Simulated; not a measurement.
The numbers below are computed, except where a source is named.
Kinetic energies: the exact non-interacting value of the Kohn-Sham orbitals and orbital-free approximations, in hartree. Species: Mn [Ar] 3d5 4s2; Hf70+ [He]; Ba [Xe] 6s2. Level of theory: non-relativistic Kohn-Sham, exchange-only B88, spin-polarised, spherical densities, point nucleus (a radial shooting solver on a logarithmic mesh with Libxc functionals). Every spin shell is full or empty, so the densities are truly spherical. Functionals are evaluated on that one density, not self-consistently.

functional           Mn    Hf70+       Ba
exact           1149.97  5138.73  7883.56
Thomas-Fermi     1073.7   4714.0   7477.2
von Weizsacker   606.16   5138.7   3157.2
TF + vW/5        1194.9   5741.8   8108.7
LC94             1149.7   5258.5   7886.2
APBEK            1150.9   5250.3   7889.9
Perdew 92        1141.2   5286.1   7828.7
Thakkar          1145.4   5268.4   7832.8
Pearson          1134.6   5023.2   7811.2
PG1              1383.0   7987.2   9016.3
DePristo-Kress   1148.8   5295.5   7872.3

Timing: 3 timed runs behind this took 0.04 to 0.22 s of wall time each, on one thread (processor not recorded).
